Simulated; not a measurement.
The nobelium ion No4+, 98 electrons, occupied as [Rn] 5f12. All-electron calculation, scalar-relativistic Kohn-Sham, PBE, spin-polarised, spherical densities, finite nucleus; open shells are filled with parallel spins first (spin-orbit coupling, left out, can overturn this in heavy ions); Fermi nuclear charge, rms radius 5.9 fm (estimated from 0.836 A^(1/3) + 0.57 fm). Program: a radial shooting solver on a logarithmic mesh with Libxc functionals.

Unscreened Slater integrals over Kohn-Sham orbitals (cm^-1). They are taken over the spin-up orbitals.

| integral | value |
|---|---|
| F0(5f,5f) | 205100 |
| F2(5f,5f) | 102700 |
| F4(5f,5f) | 67452 |
| F6(5f,5f) | 49688 |
| F0(5f,6p) | 155450 |
| F2(5f,6p) | 66374 |
| G2(5f,6p) | 39413 |
| G4(5f,6p) | 29818 |
| F0(5f,6s) | 180860 |
| G3(5f,6s) | 53554 |
| F0(6p,6p) | 135300 |
| F2(6p,6p) | 74394 |
| F0(6p,6s) | 148090 |
| G1(6p,6s) | 90340 |
| F0(6s,6s) | 167590 |

Derived for the open shells (J is the average intra-shell exchange parameter used in DFT+U). 5f: F4/F2 = 0.657, F6/F2 = 0.484, J = (286 F2 + 195 F4 + 250 F6)/6435 = 8539 cm^-1.

The calculation behind this needed 0.18 s of wall time on one thread (processor not recorded).
